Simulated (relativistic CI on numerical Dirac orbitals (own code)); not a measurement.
Method of calculation: Dirac-Coulomb-Breit CI, separate exchange-only KLI orbitals for each configuration, a model potential for QED, unscaled Slater integrals (own radial code, finite nucleus).

Configurations in the expansion (outside the closed core 1s2): 2s2 2p3, 2s 2p4, 2p5, 2s2 2p2 3s, 2s2 2p2 3p, 2s2 2p2 3d, 2p4 3s, 2s 2p3 3s, 2p4 3p, 2s2 2p2 4s, 2p4 3d, 2s2 2p2 4p, 2s2 2p 3s2, 2s 2p3 3p, 2s2 2p2 4d, 2s2 2p2 4f, 2s2 2p 3s 3p, 2s 2p3 3d, 2s2 2p 3s 3d, 2s2 2p2 5s, 2s2 2p2 5p, 2s2 2p 3p2, 2s2 2p2 5d, 2s2 2p2 5f, 2s2 2p2 5g, 2s2 2p 3p 3d, 2s2 2p 3d2, 2s 2p2 3s2, 2s 2p3 4s, 2s 2p2 3s 3p, 2s 2p3 4p, 2s 2p3 4d, 2s 2p3 4f, 2s 2p2 3s 3d, 2s 2p2 3p2, 2s 2p2 3p 3d. Levels of other configurations are missing.

At this charge energies of transitions that change n are usually good to better than 1 %, and those within a shell (Δn = 0) to a few per cent.

Outline of the computed level scheme of Lv CX. Lowest level of each configuration: 2s2 2p3 2P°_3/2 at 0.0 eV; 2s 2p4 4P_5/2 at 14256.2 eV; 2s2 2p2 3s 4P_1/2 at 19983.7 eV; 2s2 2p2 3p 2P°_1/2 at 20162.8 eV; 2s2 2p2 3d 2D_3/2 at 24339.5 eV; 2p5 2P°_3/2 at 28895.0 eV; 2s2 2p2 4s 4P_1/2 at 31125.3 eV; 2s2 2p2 4p 2P°_1/2 at 31195.6 eV; 2s2 2p2 4d 2D_3/2 at 32898.1 eV.

Some strong electric-dipole decays among the lowest 31 levels: 2s2 2p2 3d 2D_5/2 → 2s2 2p3 2P°_3/2 (9.5e+15 s⁻¹); 2s2 2p2 4d 2D_5/2 → 2s2 2p3 2P°_3/2 (3.2e+15 s⁻¹); 2s 2p4 2P_3/2 → 2s2 2p3 2P°_3/2 (3.0e+15 s⁻¹); 2p5 2P°_3/2 → 2s 2p4 2P_3/2 (2.9e+15 s⁻¹); 2s2 2p2 3s 4P_1/2 → 2s2 2p3 2P°_3/2 (2.7e+15 s⁻¹); 2s 2p4 2P_1/2 → 2s2 2p3 4S°_3/2 (2.5e+15 s⁻¹); 2s 2p4 2D_3/2 → 2s2 2p3 2D°_5/2 (2.4e+15 s⁻¹); 2s2 2p2 3s 2P_1/2 → 2s2 2p3 4S°_3/2 (2.2e+15 s⁻¹).

LS names give the leading component of a level, which can be under half, so a name can repeat, a term be missing and a line seem to break the LS rules.

Run time: the run behind this took 5.5 s of wall time on one thread (processor not recorded).
